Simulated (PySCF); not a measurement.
At (astatine, neutral) across methods

[Xe] 4f14 5d10 6s1 6p6, 2S determinant (an excited configuration). Computed with PySCF 2.14 in aug-cc-pVTZ-PP with one added diffuse shell each of d, f type with ECP60MDF (6s5p5d3f, 67 functions), with a scalar-relativistic core potential.

```tsv
method	E (hartree)	mean ε 6s α (eV)	mean ε 6p α (eV)	mean ε 6p β (eV)	Σ⟨r²⟩ (bohr²)	⟨S²⟩
LDA	-261.6853	-20.794	-7.692	-7.222	71.24	0.751
PBE	-262.0230	-20.539	-7.566	-7.028	71.37	0.752
UHF	-260.81943	-28.437	-11.868	-9.195	72.99	0.787
PBE0	-261.9926	-22.728	-8.826	-7.846	71.32	0.756
TPSSh	-261.9179	-21.524	-8.160	-7.401	71.25	0.753
M06-2X	-261.8414	-25.900	-10.402	-8.522	71.37	0.777
r2SCAN0	-262.0417	-23.407	-9.134	-7.941	71.29	0.762
BHandHLYP	-261.8699	-24.706	-9.880	-8.484	71.81	0.760
r2SCAN	-262.1074	-21.423	-7.996	-7.188	71.16	0.758
```

Energies and moments cover only the electrons outside the core potential. Spin-orbit coupling, which splits the p, d and f shells strongly at this Z, is absent.
